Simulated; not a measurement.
Reactions of `O[SiH](O)N[Si](F)(F)F`.

Program: an electronic-structure code. Geometries: PBE0-D4/def2-TZVP. ΔE: electronic, gas phase. CCSD(T)/CBS is the MP2 limit (def2-TZVPP, def2-QZVPP) plus CCSD(T) − MP2 in def2-TZVPP, frozen cores. This one scheme is used for every species, atoms too. Functionals use def2-TZVPP. No spin–orbit coupling; open shells (•) take unrestricted orbitals. Spin–orbit coupling would lower the free atoms: a little for F, O, Si. For Ge outer-core shells are correlated without core-valence functions, so the limit isn't a true one: a few kJ/mol of doubt a bond, and 10 to 20 or more in all where bonds break to atoms. Scalar relativity is left out up to krypton. Each species was taken in one conformer, which may not be the lowest.

```tsv
reaction	r2SCAN-D4 (kJ/mol)	PBE-D4 (kJ/mol)	ωB97X-V (kJ/mol)	ωB97M-V (kJ/mol)	CCSD(T)/CBS(def2) (kJ/mol)
`O[SiH](O)N[Si](F)(F)F` + `S[SiH2]Cl` → `O[SiH](O)S[SiH2]Cl` + `N[Si](F)(F)F`	7	1	10	10	9
`O[SiH](O)N[Si](F)(F)F` + `FBF` → `FB(F)[Si](F)(F)F` + `N[SiH](O)O`	124	105	120	126	126
`O[SiH](O)N[Si](F)(F)F` + H₂ → `F[SiH](F)F` + `N[SiH](O)O`	72	63	65	68	66
`O[SiH](O)N[Si](F)(F)F` + NH₃ → `N[Si](F)(F)F` + `N[SiH](O)O`	15	15	14	14	14
`O[SiH](O)N[Si](F)(F)F` + `N[SiH](Cl)Cl` → `O[SiH](O)N[SiH](Cl)Cl` + `N[Si](F)(F)F`	4	5	4	4	2
`O[SiH](O)N[Si](F)(F)F` + `N=C=O` → `O=C=N[Si](F)(F)F` + `N[SiH](O)O`	-9	-6	-9	-8	-11
`O[SiH](O)N[Si](F)(F)F` + `[NH2][GeH3]` → `O[SiH](O)[NH][GeH3]` + `N[Si](F)(F)F`	2	2	0	0	-2
`O[SiH](O)N[Si](F)(F)F` → 3 F• + 4 H• + N• + 2 O• + 2 Si•	5107	5160	5120	5126	5148
`O[SiH](O)N[Si](F)(F)F` → `N[Si](F)(F)F` + `O[Si]O`	227	199	221	206	216
`O[SiH](O)N[Si](F)(F)F` + `C[SiH](F)S` → `C[SiH](F)S[SiH](O)O` + `N[Si](F)(F)F`	-1	-7	3	3	3
```

Largest T1 diagnostic: 0.018, for `N=C=O`.

Wall times of runs on species here (2 to 14 atoms): PBE-D4/def2-TZVPP single point (19 runs), 0.1 to 10 s each on 2 to 4 threads, plus one NVIDIA H100 GPU for 4 of the runs; PBE0-D4/def2-TZVP vibrational analysis (16 runs), 0.15 s to 4.2 min each on 2 to 4 threads, plus one NVIDIA H100 GPU for 2 of the runs. They ran on AMD EPYC 7R13 or Intel Xeon 6975P-C (where recorded). Some hosts and some GPUs were shared, and the program was a development build.
